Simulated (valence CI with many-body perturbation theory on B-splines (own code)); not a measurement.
**Which ion has this spectrum?**

A relativistic CI+MBPT calculation for an atom or ion with 83 electrons gives these levels (eV):

```
  J  Parity       E     g
3/2     odd   0.000  1.40
3/2     odd   9.808  1.43
5/2     odd  10.358  1.06
5/2     odd  11.669  0.98
7/2     odd  12.361  1.15
1/2     odd  12.658  0.66
7/2     odd  20.499  0.94
5/2     odd  20.692  0.92
3/2     odd  21.174  0.72
9/2     odd  21.549  1.10
7/2     odd  21.598  1.20
9/2     odd  21.920  1.21
3/2     odd  21.976  1.00
5/2     odd  22.112  1.12
```

The energies are calculated, with errors of perhaps 400 cm⁻¹, more in some levels.

Task: Which is it?
A. Pa8+
B. Ac6+
C. Ra5+
D. Pu11+

Result: A. Pa8+, ground level (6s^2 6p1/2^2 6p3/2) J=3/2.

Timing: the calculation behind this took 15 min on one thread of Intel Xeon at 2.3 GHz. The host was shared, so the time is rough.
